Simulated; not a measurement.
Reactions of `C=C(O)B(C)N`.

Computed with an electronic-structure code on PBE0-D4/def2-TZVP structures; ΔE is electronic, products minus reactants. CCSD(T)/CBS adds triple-zeta CCSD(T) − MP2 to the extrapolated MP2 energy (def2 sets, frozen cores). This one scheme is used for every species. DFT in def2-TZVPP. For Br, Se outer-core shells are correlated without core-valence functions, which leaves a few kJ/mol of doubt a bond. Scalar relativity is left out up to krypton. Each species was taken in one conformer, which may not be the lowest.

```tsv
reaction	MP2/CBS(def2) (kJ/mol)	B2PLYP (kJ/mol)	CCSD/CBS(def2) (kJ/mol)	ωB97M-V (kJ/mol)	CCSD(T)/CBS(def2) (kJ/mol)
`C=C(O)B(C)N` + `CBr` → `CB(C)N` + `C=C(O)Br`	5	8	11	8	11
`C=C(O)B(C)N` + `[SiH3]B(Cl)Cl` → `CB(N)Cl` + `C=C(O)B([SiH3])Cl`	-17	-16	-16	-16	-15
`C=C(O)B(C)N` + `CSB(O)Cl` → `CB(N)B(O)Cl` + `C=C(O)SC`	128	124	124	125	124
`C=C(O)B(C)N` + `FC(F)Br` → `CB(N)Br` + `C=C(O)C(F)F`	-122	-116	-121	-116	-118
`C=C(O)B(C)N` + `BNCS` → `BNB(C)N` + `C=C(O)CS`	-114	-108	-111	-109	-108
`C=C(O)B(C)N` + `CNC=[Se]` → `CB(N)C=[Se]` + `C=C(O)NC`	53	57	51	57	52
`C=C(O)B(C)N` + `FB[SiH3]` → `CB(N)[SiH3]` + `C=C(O)BF`	-26	-27	-24	-25	-25
`C=C(O)B(C)N` + `PS` → `CB(N)P` + `C=C(O)S`	41	42	45	45	43
`C=C(O)B(C)N` + `FCS` → `C=C(O)SCF` + `CBN`	31	33	39	34	36
```

Largest T1 diagnostic: 0.016, for `CNC=[Se]`.

Wall times of runs on species here (5 to 14 atoms): PBE0-D4/def2-TZVPP single point (28 runs), 1.1 to 5 s each; PBE0-D4/def2-TZVP vibrational analysis (19 runs), 20 s to 3.9 min each. They ran on 2 to 4 threads of various AMD EPYC, Arm Neoverse and Intel Xeon processors (where recorded). Some hosts were shared, so the times are rough. The program was a development build.
